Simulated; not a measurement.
# A small benchmark: atomisation enthalpy at 298 K

10 molecules of light elements (H to F); the atomisation enthalpy at 298 K in kJ/mol, computed less measured. Shapes, held fixed at every level: PBE0-D4/def2-TZVP. Flexible molecules stand in one conformer, not always the lowest. Thermal terms are harmonic and unscaled (PBE0-D4/def2-TZVP); the spin-orbit lowering of the free atoms is taken from their spectra. Programs: an electronic-structure code. Measured values: Active Thermochemical Tables, CRC Handbook of Chemistry and Physics.

Levels: A = r2SCAN-D4/def2-TZVPP; B = wB97X-V/def2-TZVPP; C = MP2/def2-SVP.

```tsv
molecule	from tabulated heats	A	B	C
N2H (dinitrogen monohydride)	913	-2	+25	-114
N2O (nitrous oxide)	1112	+18	+17	-29
C2HF3O2 (trifluoroacetic acid)	3420	+30	+6	-21
C3H4N2 (imidazole)	3835	+15	+22	-117
C3H8 (SMILES CCC)	3999	-1	-3	-156
C3H4F4O (2,2,3,3-tetrafluoro-1-propanol)	4651	+34	+25	-82
C4H8 (cyclobutane)	4584	+4	+6	-148
C4H8O (isobutyraldehyde)	5076	+5	-4	-156
C5H9N (pivalonitrile)	6021	-10	-3	-181
C6H9N (cyclopentanecarbonitrile)	6692	-14	-6	-184
```

Problem. Which level does best on this set, which worst, and which err to one side?

Solution. 
```csv
level,kind,mean error,mean absolute error,worst case
r2SCAN-D4/def2-TZVPP,meta-GGA,+7.9,13.3,C3H4F4O
wB97X-V/def2-TZVPP,range-separated hybrid,+8.5,11.7,N2H
MP2/def2-SVP,perturbation theory,-118.8,118.8,C6H9N
```

On this set wB97X-V/def2-TZVPP has the smallest mean absolute error and MP2/def2-SVP the largest. MP2/def2-SVP is too low in 10 of 10. The heats of C2HF3O2, C3H4F4O come from older tables and can be uncertain by 10 kJ/mol or more. Heats of the atoms come from ATcT where it has them. The levels differ in basis as well as in method. The smallest two are near a tie. Correlated wave functions converge slowly with the basis. Spin contamination: N2H (⟨S²⟩ up to 0.85). Open shells run unrestricted. The set is small.

Cost: 40 timed runs behind this (inputs of 3 to 16 atoms) took 0.4 s to 5.7 min of wall time each (median 5.3 s), on 2 to 4 threads of various AMD EPYC, Arm Neoverse and Intel Xeon processors (where recorded), plus one NVIDIA H100 GPU for 12 of the runs. Some hosts and some GPUs were shared, and the program was a development build.
